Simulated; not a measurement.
Question: These are the eigenvalues of the occupied orbitals of an atom or ion with whole-number occupations (hartree). Method: Dirac Kohn-Sham, LB94 model potential, spin-unpolarised, spherical densities, finite nucleus; Fermi nuclear charge, rms radius of each element as measured or else 0.836 A^(1/3) + 0.57 fm; computed with a radial shooting solver on a logarithmic mesh with Libxc functionals.

| orbital | eigenvalue |
|---|---|
| 1s1/2 | -4716.074 |

Which element is it, and in what charge state? The configuration may be excited. Open shells, if any, fill j = l - 1/2 first.

Answer: Z = 91, protactinium, charge +90: Pa90+ in 1s1. The 1s level, -4716.1 hartree, gives Z - s = 97.1 by -(Z - s)^2/2, which with screening and relativity narrows Z to a few neighbours, and the depths must fix Z and the occupations together.

Time and hardware: the run behind this took 0.02 s of wall time on one thread (processor not recorded).
